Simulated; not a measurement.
Trial structure: Al(Me)2H (intended: SMILES [CH3][AlH][CH3]), torsions set: C2-Al1-C6-H7 = -60 deg, C6-Al1-C2-H3 = 180 deg.

```xyz
10

Al     0.5528    -0.1330    -0.3441
C     -0.4341    -1.6972     0.3888
H      0.0548    -2.6456     0.1326
H     -1.4608    -1.7566     0.0057
H     -0.5167    -1.6866     1.4810
C      0.0736     1.7892    -0.1546
H     -0.9133     1.9980    -0.5866
H      0.7773     2.4675    -0.6495
H      0.0333     2.1102     0.8941
H      1.8330    -0.4460    -1.1673
```
Charge 0, spin multiplicity 1.

**Question.** Does this structure survive relaxation with PBE/def2-TZVP, restricted as run, and what comes out?

**Answer.** After 5 energy evaluations the energy has fallen by 1.30 kcal/mol and the intended bonds are there. The end point (C2v): saddle of order 2, 48i, 43i cm⁻¹. The set torsions now read -60, -180°. The lowest imaginary mode moves mainly H4, H5, H7, H9, H3. The symmetry of the start probably held the run here.
Pushed off the saddle, the structure relaxes by a further 0.13 kcal/mol and now the bonds are those of the previous point (now against before: another conformation, C–Al–C–H torsions 11/12/108/110/133/134° against 58/59/60/179/180°). The end point (C2): minimum. The set torsions now read -12, -133°.

Final geometry:
```xyz
10

Al     0.5754    -0.1393    -0.3668
C     -0.4989    -1.6441     0.3017
H      0.1344    -2.4087     0.7796
H     -1.0044    -2.1513    -0.5382
H     -1.2764    -1.3445     1.0194
C      0.0979     1.7411    -0.0479
H     -0.9182     1.8746     0.3509
H      0.1891     2.3417    -0.9670
H      0.7970     2.1903     0.6787
H      1.9034    -0.4609    -1.2096
```

Bonds are judged by distance (1.2 times the sum of covalent radii, 1.32 for bridging hydrogen, 1.5 where pieces are held stiffly; atoms across a flat four-ring of two O, N, S or halogen bridges, and doubly bridged s-block atoms, are not joined).
